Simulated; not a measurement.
The gradient vanishes at this geometry of Sn(OH)2.

```xyz
5

Sn     0.2565     0.0000    -1.2268
O      1.7053     0.0000     0.1485
H      1.3150     0.0000     1.0430
O     -1.1835     0.0000     0.1890
H     -2.0933     0.0000    -0.1538
```
Charge 0, spin multiplicity 1.

### Question
A frequency calculation with PBE-D3(BJ)/def2-TZVP with def2 ECPs, restricted follows. What does it show?

### Answer
Minimum. Modes (cm⁻¹): 178, 352, 455, 546, 577, 710, 771, 3675, 3722. The finite-difference Hessian keeps the D3 coordination weights fixed.
